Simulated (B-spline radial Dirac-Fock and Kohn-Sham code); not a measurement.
## Kohn-Sham estimates against Dirac-Fock for the levels of Bh

System: the Bh atom in the configuration [Rn] 5f14 6d7 (not the ground configuration).

The density-functional columns are spherical, spin-unpolarised Dirac-Kohn-Sham results without Breit or QED terms: −ε is minus the orbital energy of the initial state and ΔSCF the difference of two total energies. The reference in the last column comes from ΔSCF Dirac-Fock with Breit, self-energy and vacuum polarisation, finite nucleus, configuration average. All numbers are from a radial atomic solver, in eV; a selection of levels is shown. The Kohn-Sham columns are given as differences from the reference. For the 1s level of heavy atoms much of the gap between ΔSCF and the reference is the Breit and QED part, -1273.0 eV here; for other levels the error of the functional can be larger.

| level | LDA −ε − DF | LDA ΔSCF − DF | Dirac-Fock |
| --- | --- | --- | --- |
| 1s | +286.5 | +1297.0 | 168838.7 |
| 2s | -171.7 | +25.2 | 33780.3 |
| 2p1/2 | -56.9 | +211.0 | 32735.2 |
| 2p3/2 | -155.7 | +24.9 | 24452.5 |
| 3s | -132.1 | -75.3 | 9010.4 |
| 3p1/2 | -97.2 | -34.1 | 8526.4 |
| 3p3/2 | -106.6 | -57.5 | 6531.0 |
| 3d3/2 | -79.7 | -19.0 | 5795.9 |
| 3d5/2 | -85.1 | -28.4 | 5439.0 |
| 4s | -80.1 | -57.4 | 2540.0 |
| 4p1/2 | -66.2 | -43.0 | 2310.1 |
| 4p3/2 | -64.8 | -45.4 | 1748.0 |
| 4d3/2 | -48.3 | -28.3 | 1392.3 |
| 4d5/2 | -47.9 | -28.8 | 1297.2 |
| 4f5/2 | -25.6 | -4.6 | 828.1 |
| 4f7/2 | -26.3 | -5.7 | 801.4 |
| 5s | -32.7 | -22.3 | 634.2 |
| 5p1/2 | -26.3 | -16.0 | 533.9 |
| 5p3/2 | -29.4 | -20.5 | 382.0 |
| 5d5/2 | -19.1 | -10.9 | 212.0 |
| 5f5/2 | -4.5 | +2.4 | 40.31 |
| 5f7/2 | -4.6 | +2.2 | 36.29 |
| 6s | -9.8 | -4.0 | 104.5 |
| 6p1/2 | -6.2 | -0.8 | 70.02 |
| 6p3/2 | -5.6 | -0.7 | 41.80 |
| 6d | -1.4 | +2.3 | 5.02 |

Values without a named source are computed, but for edge energies of neutral atoms, which are taken from tables.
